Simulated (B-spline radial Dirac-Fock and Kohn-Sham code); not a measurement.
Auger decay of the 3p3/2 hole in Bk³⁺

System: Bk³⁺ in the configuration [Rn] 5f8, inside a Watson sphere of charge -3 and radius 2.7 Å (a model of the Madelung potential; inside it an electron's potential energy is raised by 16.0 eV).

The computed values come from an atomic code on a B-spline grid: one-electron (LDA, Dirac) transition rates at Dirac-Fock energies. Kinetic energies are configuration averages from the vacuum level; the two-hole energies are estimated from single-hole states.

| transition | kinetic energy (eV) | width (meV) | share (%) |
| --- | --- | --- | --- |
| M3-M5N6 | 272.5 | 2840 | 24.9 |
| M3-M5N7 | 290.1 | 3460 | 30.3 |
| M3-M5O1 | 402.7 | 330 | 2.9 |
| M3-M5O2 | 480.4 | 358 | 3.1 |
| M3-M5O3 | 560.7 | 343 | 3.0 |
| M3-N3N4 | 2712.2 | 212 | 1.9 |
| M3-N3N5 | 2772.3 | 271 | 2.4 |
| M3-N3N6 | 3157.8 | 211 | 1.9 |
| M3-N3N7 | 3173.9 | 240 | 2.1 |
| M3-N6N7 | 3912.8 | 255 | 2.2 |

Coster-Kronig rates are the weakest part of this model and often come out 1.5 to 2.5 times too large. The listed channels hold 75 % of the non-radiative rate. Summed by principal shells, of 11.4 eV in all: MMN 57.3 %, MNN 18.3 %, MMO 16.7 %, MNO 4.8 %, MMP 2.0 %, MNP 0.4 %.
